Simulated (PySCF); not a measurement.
PySCF 2.14 output of an unrestricted r2SCAN calculation on a single atom or ion in aug-cc-pwCVTZ-DK3 (11s10p8d5f1g, 125 functions), with the spin-free X2C one-electron Hamiltonian (Gaussian nucleus):

```
SCF conv_tol = 1e-09
number electrons alpha = 43  beta = 41
    J. W. Furness, A. D. Kaplan, J. Ning, J. P. Perdew, and J. Sun.,  J. Phys. Chem. Lett. 11, 8208-8215 (2020)
    J. W. Furness, A. D. Kaplan, J. Ning, J. P. Perdew, and J. Sun.,  J. Phys. Chem. Lett. 11, 9248-9248 (2020)
    J. W. Furness, A. D. Kaplan, J. Ning, J. P. Perdew, and J. Sun.,  J. Phys. Chem. Lett. 11, 8208-8215 (2020)
    J. W. Furness, A. D. Kaplan, J. Ning, J. P. Perdew, and J. Sun.,  J. Phys. Chem. Lett. 11, 9248-9248 (2020)
cycle= 1 E= -23558.6302369995  delta_E= -0.0193  |g|= 0.177  |ddm|= 1.01
cycle= 2 E= -23558.6309759286  delta_E= -0.000739  |g|= 0.113  |ddm|= 0.28
cycle= 3 E= -23558.6315387327  delta_E= -0.000563  |g|= 0.013  |ddm|= 0.0947
cycle= 4 E= -23558.631558031  delta_E= -1.93e-05  |g|= 0.000675  |ddm|= 0.0143
cycle= 5 E= -23558.6315582529  delta_E= -2.22e-07  |g|= 0.000113  |ddm|= 0.00258
cycle= 6 E= -23558.6315582578  delta_E= -4.9e-09  |g|= 1.9e-05  |ddm|= 0.000297
cycle= 7 E= -23558.6315582579  delta_E= -9.82e-11  |g|= 1.46e-06  |ddm|= 5.02e-05
converged SCF energy = -23558.6315582579  <S^2> = 2.0050161  2S+1 = 3.0033422
```

The run itself started from symmetry-adapted Hartree-Fock orbitals and held the occupation by maximum overlap, on a logarithmic radial grid, so the iterations belong to that start.

Task: Which element, charge and spin multiplicity is this?

Result: Rn²⁺ (radon, charge +2), multiplicity 3; the state was [Xe] 4f14 5d10 6s2 6p4, high-spin 3P determinant.

Spin-orbit coupling is strong in this species (close to jj coupling), so the high-spin LS determinant is a model state, not a physical level.
